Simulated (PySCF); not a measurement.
# Continuum solvent and chemical shifts

Geometry (Å), atoms numbered from 1 in this order:
```xyz
19

C    -2.2426   -1.9823   -1.6401
C    -1.8446   -0.9422   -1.1567
P    -1.3737    0.5509   -0.3667
C     0.1939    0.1932    0.4987
C     1.3182   -0.3908   -0.3434
C     2.5702   -0.6634    0.4754
B    -2.7363    1.4763    1.0359
F    -1.9891    2.5681    1.3674
F    -3.8746    1.7298    0.3587
F    -2.8133    0.5228    1.9998
H    -2.5949   -2.9019   -2.0737
H    -0.9809    1.3517   -1.4694
H     0.4758    1.1551    0.9607
H    -0.0865   -0.4736    1.3318
H     0.9678   -1.3226   -0.8179
H     1.5529    0.3026   -1.1691
H     2.9524    0.2578    0.9427
H     2.3696   -1.3860    1.2820
H     3.3729   -1.0776   -0.1525
```

GIAO PBE0/pcSseg-1 in PySCF 2.14.0 with density-fitted response routines on one PBE0-D3(BJ)/def2-SVP conformer, non-relativistic, equivalent nuclei averaged. Solvents enter as an IEF-PCM continuum (chloroform with ε = 4.7, tetrahydrofuran with ε = 7.4) around the gas-phase geometry. Shifts are referred to TMS, BF3·OEt2, CFCl3 computed in the same medium.

Gas phase, δ in ppm: C1 106.6, C2 72.5, C5 23.9, C4 22.9, C6 17.2, B7 1.2, F8/F9/F10 -127.7, H12 4.61, H11 2.88, H15 1.80, H14 1.64, H13 1.49, H16 1.17, H17/H18/H19 1.15. Dipole moment 6.13 D.

Q: How does each δ change in the continuum?

A: 
```tsv
atoms	environment	Δδ, chloroform	Δδ, tetrahydrofuran
C1	terminal alkyne carbon	+2.5	+2.8
C2	alkyne carbon	+0.1	+0.2
C5	sp3 CH2	+0.1	+0.1
C4	sp3 CH2 bonded to P	+0.3	+0.4
C6	methyl carbon	+0.2	+0.3
B7	boron bonded to 3 F, P	-0.3	-0.3
F8/F9/F10	fluorine bonded to B	-3.9	-4.3
H12	hydrogen on a phosphorus bonded to 2 C, B	+0.42	+0.48
H11	hydrogen on a terminal alkyne carbon	+0.34	+0.39
H15	hydrogen on an sp3 CH2	-0.02	-0.03
H14	hydrogen on an sp3 CH2 bonded to P	+0.07	+0.07
H13	hydrogen on an sp3 CH2 bonded to P	+0.07	+0.08
H16	hydrogen on an sp3 CH2	+0.13	+0.16
H17/H18/H19	hydrogen on a methyl carbon	0.00	0.00
```

Changes are relative to the gas phase. The dipole moment becomes 6.93 D in chloroform, 7.03 D in tetrahydrofuran.

Q: Which of the listed nuclei move most (in ppm), and what does the model miss?

A: F8/F9/F10 (fluorine bonded to B, -4.3 ppm) in tetrahydrofuran. A continuum only polarises the solute; specific hydrogen bonds, the anisotropy of aromatic solvents and changes of geometry or conformer are outside it.

Run times: 3 timed runs behind this (PBE0/pcSseg-1 NMR shielding; inputs of 19 atoms) took 48 to 60 s of wall time each, on one thread of Arm Neoverse V2. The hosts were shared, so the times are rough.
